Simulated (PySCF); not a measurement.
Lowest triplet excitation (TDA) (eV) of eight silicon and germanium compounds: TDDFT-PBE beside TDDFT-LC-ωPBE, computed with PySCF for isolated molecules in the bases named; differences from unrounded values. The eight are the first of their class met in an unordered collection, after screening for sound electronic states; none was chosen by its value. Each molecule has one DFT geometry for both levels.

```tsv
molecule	basis	TDDFT-LC-ωPBE	TDDFT-PBE	difference
Si(F)(Br)(NH2)2 (BrFH4N2Si), SMILES N[Si](N)(F)Br	def2-SVPD	7.12	5.74	-1.38
Cl₂GeH₄Si, SMILES [SiH](Cl)([GeH3])Cl	def2-SVPD	6.21	5.45	-0.76
C2H4N2OSi, SMILES O[SiH]1N=CC=N1	def2-SVPD	3.12	2.50	-0.61
CH₇NOSi₂, SMILES [SiH2]1NC[SiH2]O1	def2-SVPD	6.12	4.73	-1.39
Ge(H)(Me)2(OH) (C₂H₈GeO), SMILES [CH3][GeH]([CH3])[OH]	def2-SVPD	7.00	5.84	-1.16
Si(Me)(OH)(NH2)2 (CH₈N₂OSi), SMILES C[Si](N)(N)O	def2-SVPD	6.76	5.26	-1.50
C2H8O2Si, SMILES C[Si@H](O)CO	def2-SVPD	6.76	5.05	-1.71
C4H5NSi, SMILES C#C[SiH](C#C)N	def2-SVPD	4.73	4.49	-0.24
```

TDDFT-PBE lies below TDDFT-LC-ωPBE in 8 and above it in 0 of the eight; the mean signed difference is -1.09 and the largest -1.71 eV.
